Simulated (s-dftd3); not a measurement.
FGe, charge +1, singlet, at a GFN2-xTB geometry (a state made from the parent by changing its charge); D3(bj) for tpssh (s-dftd3).

s-dftd3 was given this input:
```
$ s-dftd3 mol.xyz --bj tpssh --json dftd3.json --noedisp --grad

# file mol.xyz
2

F     -0.00000000    -0.00000000    -1.32970099
Ge     0.00000000     0.00000000     0.37397840
```

**Question.** What does s-dftd3 print? Leave out banner, timings and long lists.

**Answer.** 
```
-----------------------------------
 s i m p l e   D F T - D 3  v1.4.0
-----------------------------------

Rational (Becke-Johnson) damping: tpssh-D3(BJ)
---------------------
  s6         1.0000
  s8         2.2382
  s9         0.0000
  a1         0.4529
  a2         4.6550
 alp        14.0000
--------------------

Dispersion energy:      -5.5784178130377E-04 Eh

Gradient norm:           3.9803673606997E-06 Eh/a0
--------------------------------------------------
     #    Z           dE/dx      dE/dy      dE/dz
--------------------------------------------------
     1    9 F     0.000E+00  0.000E+00 -2.815E-06
     2   32 Ge    0.000E+00  0.000E+00  2.815E-06
--------------------------------------------------

Virial:
--------------------------------------------------
      component           x          y          z
--------------------------------------------------
          x       0.000E+00  0.000E+00  0.000E+00
          y       0.000E+00  0.000E+00  0.000E+00
          z       0.000E+00  0.000E+00  9.061E-06
--------------------------------------------------

[Info] JSON dump of results written to 'dftd3.json'
```
